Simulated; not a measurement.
## Nudged elastic band run: ClF4HSi

input.yaml

```yaml
crystal:
  periodic: [false, false, false]
  atoms:
    - { symbol: Si, position_ang: [0.314575, 0.0, -0.164413] }
    - { symbol: F, position_ang: [0.153651, 0.0, 1.443508] }
    - { symbol: F, position_ang: [1.881695, 0.0, -0.513719] }
    - { symbol: F, position_ang: [-0.367959, 1.3178, -0.770058] }
    - { symbol: F, position_ang: [-0.367959, -1.3178, -0.770058] }
    - { symbol: Cl, position_ang: [-3.124411, 0.0, 1.579548] }
    - { symbol: H, position_ang: [-1.960593, 0.0, 2.161893] }
basis:
  gaussian: { orbitals: def2-SVP }
hamiltonian:
  xc: blyp
neb:
  order_check: false
  images: 9
  f_tol: 0.03
  max_iterations: 60
  final_atoms:
    - { symbol: Si, position_ang: [-0.37972411, 0.28602375, -0.38811932] }
    - { symbol: F, position_ang: [-0.19723677, -1.0529624, 2.32850065] }
    - { symbol: F, position_ang: [0.99181595, 0.76741541, 0.29648058] }
    - { symbol: F, position_ang: [-0.4879507, 1.0001372, -1.83001017] }
    - { symbol: F, position_ang: [-0.38817488, -1.30282587, -0.62614391] }
    - { symbol: Cl, position_ang: [-2.01271456, 0.87863907, 0.72403713] }
    - { symbol: H, position_ang: [-0.99701592, -0.57642715, 2.46195603] }
  initial_path:
    images:
      - { positions_ang: [[0.314575, 0.0, -0.164413], [0.153651, 0.0, 1.443508], [1.881695, 0.0, -0.513719], [-0.367959, 1.3178, -0.770058], [-0.367959, -1.3178, -0.770058], [-3.124411, 0.0, 1.579548], [-1.960593, 0.0, 2.161893]] }
      - { positions_ang: [[0.25405736, 0.0, -0.12864235], [0.11415628, 0.0, 1.54553386], [1.81055575, 0.0, -0.50531646], [-0.43864135, 1.31372, -0.72332335], [-0.43864135, -1.31372, -0.72332335], [-2.96254892, 0.0, 1.40643535], [-1.80993878, 0.0, 2.09533731]] }
      - { positions_ang: [[0.19353972, 0.0, -0.09287171], [0.07466157, 0.0, 1.64755972], [1.7394165, 0.0, -0.49691392], [-0.50932369, 1.30964, -0.67658871], [-0.50932369, -1.30964, -0.67658871], [-2.80068685, 0.0, 1.2333227], [-1.65928456, 0.0, 2.02878162]] }
      - { positions_ang: [[0.13302208, 0.0, -0.05710106], [0.03516685, 0.0, 1.74958559], [1.66827725, 0.0, -0.48851138], [-0.58000604, 1.30556, -0.62985406], [-0.58000604, -1.30556, -0.62985406], [-2.63882477, 0.0, 1.06021005], [-1.50863033, 0.0, 1.96222593]] }
      - { positions_ang: [[0.07250444, 0.0, -0.02133041], [-0.00432786, 0.0, 1.85161145], [1.597138, 0.0, -0.48010884], [-0.65068839, 1.30148, -0.58311942], [-0.65068839, -1.30148, -0.58311942], [-2.4769627, 0.0, 0.8870974], [-1.35797611, 0.0, 1.89567024]] }
      - { positions_ang: [[0.01198681, 0.0, 0.01444023], [-0.04382258, 0.0, 1.95363731], [1.52599875, 0.0, -0.47170629], [-0.72137073, 1.2974, -0.53638477], [-0.72137073, -1.2974, -0.53638477], [-2.31510062, 0.0, 0.71398475], [-1.20732189, 0.0, 1.82911455]] }
      - { positions_ang: [[-0.06635538, 0.05720475, -0.06607168], [-0.07450542, -0.21059248, 2.02860998], [1.41916219, 0.15348308, -0.31806892], [-0.67468672, 1.23794744, -0.79510985], [-0.65473156, -1.29848517, -0.5543366], [-2.25462341, 0.17572781, 0.71599522], [-1.1652607, -0.11528543, 1.95568284]] }
      - { positions_ang: [[-0.14469756, 0.1144095, -0.14658359], [-0.10518826, -0.42118496, 2.10358265], [1.31232563, 0.30696616, -0.16443154], [-0.62800272, 1.17849488, -1.05383493], [-0.58809239, -1.29957035, -0.57228842], [-2.1941462, 0.35145563, 0.7180057], [-1.1231995, -0.23057086, 2.08225114]] }
      - { positions_ang: [[-0.22303975, 0.17161425, -0.2270955], [-0.1358711, -0.63177744, 2.17855532], [1.20548907, 0.46044924, -0.01079417], [-0.58131871, 1.11904232, -1.31256001], [-0.52145322, -1.30065552, -0.59024025], [-2.13366899, 0.52718344, 0.72001617], [-1.08113831, -0.34585629, 2.20881944]] }
      - { positions_ang: [[-0.30138193, 0.228819, -0.30760741], [-0.16655394, -0.84236992, 2.25352799], [1.09865251, 0.61393232, 0.14284321], [-0.53463471, 1.05958976, -1.57128509], [-0.45481405, -1.3017407, -0.60819208], [-2.07319177, 0.70291125, 0.72202665], [-1.03907712, -0.46114172, 2.33538774]] }
      - { positions_ang: [[-0.37972411, 0.28602375, -0.38811932], [-0.19723677, -1.0529624, 2.32850065], [0.99181595, 0.76741541, 0.29648058], [-0.4879507, 1.0001372, -1.83001017], [-0.38817488, -1.30282587, -0.62614391], [-2.01271456, 0.87863907, 0.72403713], [-0.99701592, -0.57642715, 2.46195603]] }
```

Run as:

```bash
$ dft run input.yaml --threads 2 --pin off --max-ram 3072MiB --backend cpu --events-out ev --progress --plain --runs-dir out
```

Output, in part (warnings, iteration lines, the closing report on the highest movable image, with atoms numbered from 0):

```
NEB end point (image 0): max|allowed force component| = 6.839e-3 eV/Å (the criterion of neb.relax_end_points is 1.000e-2)
NEB end point (image 10): max|allowed force component| = 1.599e-2 eV/Å (the criterion of neb.relax_end_points is 1.000e-2)
NEB iter   1: max|band force component| = 7.555e0 eV/Å  barrier→ = 3.1457 eV  barrier← = 2.5576 eV  Δτ_max = 0.1999 Å  (301 SCF iters)
NEB iter   2: max|band force component| = 3.795e0 eV/Å  barrier→ = 1.8465 eV  barrier← = 1.2584 eV  Δτ_max = 0.2000 Å  (280 SCF iters)
NEB iter   3: max|band force component| = 2.105e0 eV/Å  barrier→ = 1.5577 eV  barrier← = 0.9696 eV  Δτ_max = 0.1934 Å  (277 SCF iters)
NEB iter   4: max|band force component| = 8.616e-1 eV/Å  barrier→ = 1.4220 eV  barrier← = 0.8339 eV  Δτ_max = 0.1230 Å  (278 SCF iters)
NEB iter   5: max|band force component| = 6.675e-1 eV/Å  barrier→ = 1.4128 eV  barrier← = 0.8247 eV  Δτ_max = 0.1080 Å  (238 SCF iters)
NEB iter   6: max|band force component| = 4.685e-1 eV/Å  barrier→ = 1.3824 eV  barrier← = 0.7943 eV  CI = image 5  Δτ_max = 0.1028 Å  (237 SCF iters)
NEB iter   7: max|band force component| = 5.060e-1 eV/Å  barrier→ = 1.4248 eV  barrier← = 0.8367 eV  CI = image 5  Δτ_max = 0.0313 Å  (238 SCF iters)
NEB iter   8: max|band force component| = 2.838e-1 eV/Å  barrier→ = 1.4115 eV  barrier← = 0.8234 eV  CI = image 5  Δτ_max = 0.0359 Å  (228 SCF iters)
NEB iter   9: max|band force component| = 1.190e-1 eV/Å  barrier→ = 1.4088 eV  barrier← = 0.8207 eV  CI = image 5  Δτ_max = 0.0298 Å  (235 SCF iters)
NEB iter  10: max|band force component| = 6.737e-2 eV/Å  barrier→ = 1.4058 eV  barrier← = 0.8177 eV  CI = image 5  Δτ_max = 0.0404 Å  (231 SCF iters)
NEB iter  11: max|band force component| = 7.416e-2 eV/Å  barrier→ = 1.4033 eV  barrier← = 0.8152 eV  CI = image 5  Δτ_max = 0.0203 Å  (233 SCF iters)
NEB iter  12: max|band force component| = 5.518e-2 eV/Å  barrier→ = 1.4017 eV  barrier← = 0.8136 eV  CI = image 5  Δτ_max = 0.0203 Å  (234 SCF iters)
NEB iter  13: max|band force component| = 3.281e-2 eV/Å  barrier→ = 1.4002 eV  barrier← = 0.8121 eV  CI = image 5  Δτ_max = 0.0404 Å  (231 SCF iters)
NEB iter  14: max|band force component| = 3.010e-2 eV/Å  barrier→ = 1.3981 eV  barrier← = 0.8100 eV  CI = image 5  Δτ_max = 0.0404 Å  (233 SCF iters)
NEB iter  15: max|band force component| = 2.532e-2 eV/Å  barrier→ = 1.3963 eV  barrier← = 0.8082 eV  CI = image 5  Δτ_max = 0.0304 Å  (234 SCF iters)
NEB iter  16: max|band force component| = 6.765e-2 eV/Å  barrier→ = 1.3947 eV  barrier← = 0.8066 eV  CI = image 5  Δτ_max = 0.0406 Å  (28 SCF iters)
NEB iter  17: max|band force component| = 6.086e-2 eV/Å  barrier→ = 1.3933 eV  barrier← = 0.8052 eV  CI = image 5  Δτ_max = 0.0806 Å  (228 SCF iters)
NEB iter  18: max|band force component| = 4.469e-2 eV/Å  barrier→ = 1.3921 eV  barrier← = 0.8039 eV  CI = image 5  Δτ_max = 0.0805 Å  (229 SCF iters)
NEB iter  19: max|band force component| = 6.019e-2 eV/Å  barrier→ = 1.3911 eV  barrier← = 0.8029 eV  CI = image 5  Δτ_max = 0.0403 Å  (228 SCF iters)
NEB iter  20: max|band force component| = 3.664e-2 eV/Å  barrier→ = 1.3902 eV  barrier← = 0.8021 eV  CI = image 5  Δτ_max = 0.0404 Å  (232 SCF iters)
NEB iter  21: max|band force component| = 3.289e-2 eV/Å  barrier→ = 1.3897 eV  barrier← = 0.8016 eV  CI = image 5  Δτ_max = 0.0404 Å  (231 SCF iters)
NEB iter  22: max|band force component| = 1.778e-2 eV/Å  barrier→ = 1.3893 eV  barrier← = 0.8012 eV  CI = image 5  Δτ_max = 0.0141 Å  (230 SCF iters)
NEB iter  23: max|band force component| = 3.635e-2 eV/Å  barrier→ = 1.3890 eV  barrier← = 0.8009 eV  CI = image 5  Δτ_max = 0.0404 Å  (28 SCF iters)
NEB iter  24: max|band force component| = 1.554e-2 eV/Å  barrier→ = 1.3887 eV  barrier← = 0.8006 eV  CI = image 5  Δτ_max = 0.0138 Å  (231 SCF iters)
NEB iter  25: max|band force component| = 3.913e-2 eV/Å  barrier→ = 1.3885 eV  barrier← = 0.8004 eV  CI = image 5  Δτ_max = 0.0782 Å  (28 SCF iters)
NEB iter  26: max|band force component| = 2.262e-2 eV/Å  barrier→ = 1.3883 eV  barrier← = 0.8002 eV  CI = image 5  Δτ_max = 0.0689 Å  (440 SCF iters)
NEB iter  27: max|band force component| = 1.778e-1 eV/Å  barrier→ = 1.3909 eV  barrier← = 0.8028 eV  CI = image 5  Δτ_max = 0.0346 Å  (28 SCF iters)
NEB iter  28: max|band force component| = 1.636e-1 eV/Å  barrier→ = 1.3882 eV  barrier← = 0.8001 eV  CI = image 5  Δτ_max = 0.0685 Å  (229 SCF iters)
NEB iter  29: max|band force component| = 8.271e-2 eV/Å  barrier→ = 1.3880 eV  barrier← = 0.7999 eV  CI = image 5  Δτ_max = 0.1349 Å  (231 SCF iters)
NEB iter  30: max|band force component| = 1.999e-1 eV/Å  barrier→ = 1.3879 eV  barrier← = 0.7998 eV  CI = image 5  Δτ_max = 0.0595 Å  (237 SCF iters)
NEB iter  31: max|band force component| = 8.539e-2 eV/Å  barrier→ = 1.3879 eV  barrier← = 0.7998 eV  CI = image 5  Δτ_max = 0.0106 Å  (218 SCF iters)
NEB iter  32: max|band force component| = 5.778e-2 eV/Å  barrier→ = 1.3879 eV  barrier← = 0.7998 eV  CI = image 5  Δτ_max = 0.0134 Å  (191 SCF iters)
NEB iter  33: max|band force component| = 1.971e-2 eV/Å  barrier→ = 1.3879 eV  barrier← = 0.7998 eV  CI = image 5  Δτ_max = 0.0000 Å  (424 SCF iters)
Total energy: -31273.15615048 eV, -1149.2672908235 hartree
Atom 0 at    -0.227054    -0.001004    -0.041617 Å, force    -0.000051    -0.001446    -0.001163 eV/Å
Atom 1 at    -0.143197    -0.783762     1.605863 Å, force     0.000237     0.000972     0.000507 eV/Å
Atom 2 at     1.241634     0.642540     0.176971 Å, force    -0.000135    -0.000077    -0.000019 eV/Å
Atom 3 at    -0.788155     0.934326    -1.247488 Å, force     0.000562     0.000804     0.000468 eV/Å
Atom 4 at    -0.314451    -1.460053    -0.736991 Å, force    -0.000230     0.000102     0.000180 eV/Å
Atom 5 at    -2.077738     0.825807     1.269136 Å, force    -0.000840     0.000015     0.000068 eV/Å
Atom 6 at    -1.162039    -0.157854     1.940827 Å, force     0.000456    -0.000371    -0.000041 eV/Å
Dipole moment:    -0.225707     0.000656     0.387427 e Å
```

The run converged. The band force fell under the threshold earlier too, but the program's further tests of the path sent the band on. A vibrational analysis at the climbing image gives one clearly imaginary mode, 519i cm⁻¹: a first-order saddle point. The orbitals stay closed-shell, which can raise the energy where a bond breaks towards radicals; this wasn't checked here.

Final band (atoms are numbered from 1 in the order of the input):

```csv
image,path coordinate (Å),energy (eV),Si1–F2 (Å),Cl6–H7 (Å),Si1–Cl6 (Å)
0,0.00,0.00,1.62,1.30,3.86
1,0.72,0.01,1.62,1.30,4.04
2,1.45,0.02,1.62,1.30,4.19
3,2.17,0.13,1.62,1.30,3.62
4,2.90,0.74,1.66,1.32,3.00
5,3.62,1.39,1.83,1.50,2.41
6,3.93,1.18,1.99,1.73,2.26
7,4.23,0.90,2.20,1.94,2.15
8,4.54,0.72,2.47,2.11,2.10
9,4.84,0.61,2.76,2.29,2.07
10,5.15,0.59,3.03,2.48,2.06
```

Time of the run: 6.4 min on 2 threads of Arm Neoverse V1 (shared host), peak memory 0.14 GiB.
